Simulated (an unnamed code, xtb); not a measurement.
## C3H9B2N: 6 structures ranked

6 gas-phase structures of C3H9B2N, from a drawn sample of its isomers (lower ones may exist). Each was relaxed with GFN2-xTB; where two conformers were screened, the lower at r2SCAN-D4/def2-SVP is listed:

A. `BN(B)C1CC1`, a singlet
B. `BNBCC=C`, a singlet
C. `BNBC(=C)C`, a singlet
D. `BN(C)BC=C`, a singlet
E. `BN(B)CC=C`, a singlet
F. `BNBC1CC1`, a singlet

**Question.** Estimate their order in r2SCAN-D4/def2-SVP energy at these geometries, lowest first.

**Answer.** Calculated order at r2SCAN-D4/def2-SVP: C (0.0), F (4.0), B (5.5), D (11.1), E (22.7), A (26.0) kcal/mol.

Energies above the lowest of each column, in kcal/mol; the last columns are at B3LYP/def2-SVP geometries and were run for some of them only (a dash: not run or not comparable):

```tsv
structure	GFN2-xTB	HF/STO-3G	r2SCAN-D4/def2-SVP	B3LYP/def2-SVP	CCSD(T)/def2-SVP + ΔMP2/def2-TZVPP
C	5.9	2.9	0.0	0.0	0.0
F	2.2	0.0	4.0	7.5	7.6
B	8.9	8.1	5.5	5.2	5.4
D	11.6	9.8	11.1	10.6	10.2
E	6.3	20.8	22.7	–	–
A	0.0	14.5	26.0	–	–
```

CCSD(T)/def2-SVP + ΔMP2/def2-TZVPP puts C lowest of those it was run on; GFN2-xTB picks A, HF/STO-3G picks F. CCSD(T)/def2-SVP + ΔMP2/def2-TZVPP orders those it was run on as C (0.0), B (5.4), F (7.6), D (10.2) kcal/mol. Flexible structures stand in one conformer each, not always the lowest. Frequencies (GFN2-xTB) were run for B, C, D, F alone. ΔMP2 is the change of the MP2 energy from the smaller to the larger basis.

Over these structures GFN2-xTB departs from r2SCAN-D4/def2-SVP by 10.3 kcal/mol on average once a common shift is removed. The r2SCAN-D4/def2-SVP energy: about 3.1 s on a shared host (unnamed code).

Hardware for the timed run behind this: 2 threads of Intel Xeon at 2.7 GHz. The machine was shared with other jobs.
